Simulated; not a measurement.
All-electron atom: Pr2+ in [Kr] 4d10 4f3.25 5s1.75 5p6 (fractional occupations, a model configuration). All-electron calculation, scalar-relativistic Kohn-Sham, exchange-only LDA, spin-unpolarised, spherical densities, finite nucleus; Fermi nuclear charge, rms radius 4.8919 fm. Program: a radial shooting solver on a logarithmic mesh with Libxc functionals.

Unscreened Slater integrals over Kohn-Sham orbitals (eV). Empty in this configuration: 5d.

integral,value
"F0(4f,4f)",22.061
"F2(4f,4f)",9.9119
"F4(4f,4f)",6.1123
"F6(4f,4f)",4.3681
"F0(4f,5p)",15.976
"F2(4f,5p)",6.0945
"G2(4f,5p)",3.8493
"G4(4f,5p)",2.8310
"F0(4f,5s)",17.836
"G3(4f,5s)",4.1236
"F0(4f,4d)",26.530
"F2(4f,4d)",12.060
"F4(4f,4d)",7.5644
"G1(4f,4d)",14.143
"G3(4f,4d)",8.7376
"G5(4f,4d)",6.1386
"F0(4f,5d)",11.464
"F2(4f,5d)",3.2799
"F4(4f,5d)",1.7204
"G1(4f,5d)",2.1734
"G3(4f,5d)",1.5600
"G5(4f,5d)",1.1427
"F0(5p,5p)",13.922
"F2(5p,5p)",7.4867
"F0(5p,5s)",14.920
"G1(5p,5s)",9.9444
"F0(5p,4d)",17.459
"F2(5p,4d)",4.8811
"G1(5p,4d)",1.3861
"G3(5p,4d)",1.3404
"F0(5p,5d)",10.754
"F2(5p,5d)",5.0295
"G1(5p,5d)",5.7375
"G3(5p,5d)",3.5286
"F0(5s,5s)",16.234
"F0(5s,4d)",19.890
"G2(5s,4d)",2.1834
"F0(5s,5d)",11.141
"G2(5s,5d)",3.4787
"F0(4d,4d)",33.626
"F2(4d,4d)",17.076
"F4(4d,4d)",11.404
"F0(4d,5d)",12.028
"F2(4d,5d)",2.1269
"F4(4d,5d)",0.85018
"G0(4d,5d)",0.44562
"G2(4d,5d)",0.52834
"G4(4d,5d)",0.43286
"F0(5d,5d)",9.1571
"F2(5d,5d)",4.7588
"F4(5d,5d)",3.1306

Derived for the open shells (J is the average intra-shell exchange parameter used in DFT+U). 4f: F4/F2 = 0.617, F6/F2 = 0.441, J = (286 F2 + 195 F4 + 250 F6)/6435 = 0.7955 eV.

Run time: the run behind this took 0.12 s on one thread (processor not recorded).
